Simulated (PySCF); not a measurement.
How do the members of this family differ from one of them?

PySCF, CAM-B3LYP/def2-SVPD, density fitting, gas phase; each molecule at its own PBE0-D3(BJ)/def2-SVP geometry, one conformer. Singlet excitations by full TDDFT with frozen cores, triplets by Tamm–Dancoff TDDFT and ionisation energies by ΔSCF, from the lowest of the holes tried. 

Reference: `O=CC#CC(F)(F)F`, with HOMO energy -10.34 eV, LUMO energy -1.80 eV, lowest singlet excitation 3.79 eV, lowest triplet excitation 3.18 eV, mean polarisability 53.6 au, dipole moment 1.99 D and vertical ionisation energy 11.24 eV.

Changes against it:

```tsv
molecule	Δ HOMO energy (eV)	Δ LUMO energy (eV)	Δ lowest singlet excitation (eV)	Δ lowest triplet excitation (eV)	Δ mean polarisability (au)	Δ dipole moment (D)	Δ vertical ionisation energy (eV)
FC(F)(F)C#CB(Cl)Cl	-0.27	-0.12	+0.84	+1.02	+26.4	-0.99	+0.26
CC(C)C#CC(F)(F)F	+0.49	+2.67	+2.56	+2.05	+21.7	+1.74	-0.51
FC(F)(F)C#CC1CC1	+1.06	+2.66	+2.15	+1.88	+19.0	+1.98	-1.14
FC(F)C#CC(F)(F)F	-0.76	+1.81	+2.43	+1.90	-1.9	-0.26	+0.96
```

Rows whose labels were lost:

| row | Δ HOMO energy (eV) | Δ LUMO energy (eV) | Δ lowest singlet excitation (eV) | Δ lowest triplet excitation (eV) | Δ mean polarisability (au) | Δ dipole moment (D) | Δ vertical ionisation energy (eV) |
| --- | --- | --- | --- | --- | --- | --- | --- |
| P | +0.45 | +2.64 | +2.54 | +2.03 | +9.7 | +1.72 | -0.38 |
| Q | -0.06 | +1.94 | +2.13 | +1.91 | -2.3 | +0.62 | +0.23 |

**Question.** Which row belongs to which of `CCC#CC(F)(F)F` and `FCC#CC(F)(F)F`?

**Answer.** P = `CCC#CC(F)(F)F` and Q = `FCC#CC(F)(F)F`. P and Q are told apart most clearly by the mean polarisability (+9.7 against -2.3 au); P lies nearest to the labelled row of `CC(C)C#CC(F)(F)F`.

**Question.** Which row has the smallest HOMO–LUMO gap and which the largest, and does the HOMO or the LUMO shift more there?

**Answer.** Smallest, counted from the reference: `FC(F)(F)C#CB(Cl)Cl`, +0.15 eV (HOMO -0.27, LUMO -0.12), the larger shift being that of the HOMO. Largest: `FC(F)C#CC(F)(F)F`, +2.57 eV (HOMO -0.76, LUMO +1.81), the larger shift being that of the LUMO. The gap of the reference itself lies below all of them.

Cost: 7 timed runs behind this (TDDFT CAM-B3LYP/def2-SVPD; inputs of 9 to 16 atoms) took 73 s to 6 min of wall time each (median 2.8 min), on one thread of various Arm Neoverse processors. The hosts were shared with other jobs.
